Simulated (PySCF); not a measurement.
**[Gd(mal)2]+ at several levels of theory**

Computed with PySCF 2.14.0 (density fitting, no spin-orbit coupling) at the geometry relaxed with r2SCAN:

```xyz
17
[Gd(mal)2]+ (singlet in the valence; each metal's 4f electrons, 7 of them, lie in its core potential, out of spins and levels)
Gd    0.0000    0.0000    0.0000
O     0.9824    0.9824    1.7336
O    -0.9824   -0.9824    1.7336
C     0.8728    0.8728    3.0074
C    -0.8728   -0.8728    3.0074
C     0.0000    0.0000    3.6701
H     1.5268    1.5268    3.6108
H    -1.5268   -1.5268    3.6108
H     0.0000    0.0000    4.7618
O     0.9824   -0.9824   -1.7336
O    -0.9824    0.9824   -1.7336
C     0.8728   -0.8728   -3.0074
C    -0.8728    0.8728   -3.0074
C     0.0000    0.0000   -3.6701
H     1.5268   -1.5268   -3.6108
H    -1.5268    1.5268   -3.6108
H     0.0000    0.0000   -4.7618
```

```
 level                                                              basis    state  HOMO (eV)  gap (eV)  charge on Gd1 (e)  population of f-type functions on Gd1 (polarisation alone where 4f lies in the core)  dipole about the centre of mass (D)  largest force component (eV/Å)
r2SCAN      Gd lcecp-1-SVP with ECP53, O def2-SVP, C def2-SVP, H def2-SVP  singlet     -10.42      3.12               1.54                                                                                  0.07                                 0.00                            0.07
r2SCAN  Gd lcecp-1-TZVP with ECP53, O def2-TZVP, C def2-TZVP, H def2-TZVP  singlet     -10.38      3.12               1.76                                                                                  0.08                                 0.00                            0.35
```

In the lcecp rows the 4f levels are missing from HOMO and gap, and the state counts the valence alone.

Charges are Mulliken's, which hang on the basis. The relaxation used the grid (50, 194), these runs (75, 302) or, all-electron (x2c bases, spin-free X2C Hamiltonian), (99, 590).

Order these levels, in the first row's basis, by the HOMO–LUMO gap they give here, smallest first.
A. revPBE
B. PBE
C. B3LYP
D. HF

B (2.73 eV), A (2.77 eV), C (4.26 eV), D (10.84 eV).

And their other results?


| level | state | HOMO (eV) | gap (eV) | charge on Gd1 (e) | population of f-type functions on Gd1 (polarisation alone where 4f lies in the core) | dipole about the centre of mass (D) | largest force component (eV/Å) |
| --- | --- | --- | --- | --- | --- | --- | --- |
| HF | singlet | -13.57 | 10.84 | 1.95 | 0.06 | 0.00 | 1.63 |
| revPBE | singlet | -10.13 | 2.77 | 1.39 | 0.07 | 0.00 | 0.68 |
| PBE | singlet | -10.20 | 2.73 | 1.36 | 0.07 | 0.00 | 0.56 |
| B3LYP | singlet | -11.03 | 4.26 | 1.48 | 0.07 | 0.00 | 0.07 |

In the first row's basis the gap widens with exact exchange: 2.7 to 3.1 eV for PBE, revPBE, r2SCAN (none); 4.3 eV for B3LYP (a fixed share); 10.8 eV for Hartree–Fock (rising or full at long range).

No frequency check is given that shows the relaxed geometry to be a minimum. An lcecp potential fixes the number of 4f electrons, so in runs with it no electron can move into or out of that shell.

Timing: 6 timed runs behind this (inputs of 17 atoms) took 10 s to 2.1 min of wall time each (median 21 s), on 4 threads of Arm Neoverse V1. The hosts were shared with other jobs, which can slow a run.
